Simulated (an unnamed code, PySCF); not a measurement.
Ga(H)2(Me)(NH3) (CH8GaN), SMILES N.[CH3][GaH2] (of its parts, which are bonded in the computed structure), neutral, multiplicity 1. Atoms are numbered in the order given.

```xyz
11

Ga    -0.3473    -0.2229     0.3267
H      0.2325    -1.3387     1.2986
H     -1.8090    -0.4423    -0.2576
C      0.3175     1.6528     0.5351
H     -0.1475     2.1240     1.4172
H      0.0665     2.2812    -0.3362
H      1.4096     1.6914     0.6869
N      0.7684    -0.7920    -1.4647
H      0.5378    -0.1848    -2.2534
H      0.5556    -1.7525    -1.7400
H      1.7762    -0.7299    -1.3088
```

The structure is a stationary point at B3LYP-D3(BJ)/def2-SVP. The structure was generated by enumeration; whether it is a known compound was not checked.

Two levels are set side by side: PBE-D3(BJ)/def2-SVP (unnamed code) and B3LYP-D3(BJ)/def2-SVP (unnamed code). Each level has its own optimised geometry; the coordinates shown are those of the second. Frequencies come from the Hessian of PySCF at each geometry. Differences are taken from unrounded values.

| quantity | B3LYP-D3(BJ) |
|---|---|
| mean bond length (Å) | 1.374 |
| bond Ga1–C4 (Å) | 2.001 |
| bond Ga1–N8 (Å) | 2.186 |
| bond Ga1–H2 (Å) | 1.589 |
| bond Ga1–H3 (Å) | 1.589 |
| bond C4–H5 (Å) | 1.103 |
| bond C4–H6 (Å) | 1.103 |
| bond C4–H7 (Å) | 1.103 |
| bond N8–H9 (Å) | 1.022 |
| bond N8–H10 (Å) | 1.022 |
| bond N8–H11 (Å) | 1.022 |
| highest harmonic wavenumber (cm⁻¹) | 3588 |
| mean harmonic wavenumber (cm⁻¹) | 1414 |
| zero-point energy (kcal/mol) | 54.58 |

Question: What does PBE-D3(BJ) give, and how far is it from B3LYP-D3(BJ)? (The exact figures need the calculation; the answer reports its results.)

Answer: 
```csv
quantity,PBE-D3(BJ),PBE-D3(BJ) minus B3LYP-D3(BJ)
mean bond length (Å),1.379,0.005
bond Ga1–C4 (Å),2.000,-0.001
bond Ga1–N8 (Å),2.182,-0.003
bond Ga1–H2 (Å),1.596,0.007
bond Ga1–H3 (Å),1.596,0.007
bond C4–H5 (Å),1.110,0.007
bond C4–H6 (Å),1.110,0.007
bond C4–H7 (Å),1.110,0.007
bond N8–H9 (Å),1.029,0.007
bond N8–H10 (Å),1.029,0.007
bond N8–H11 (Å),1.029,0.007
highest harmonic wavenumber (cm⁻¹),3520,-68
mean harmonic wavenumber (cm⁻¹),1382,-32
zero-point energy (kcal/mol),53.33,-1.25
```

Exact exchange shortens and stiffens bonds; PBE has none. Differences between two approximate levels are no errors against the true value.
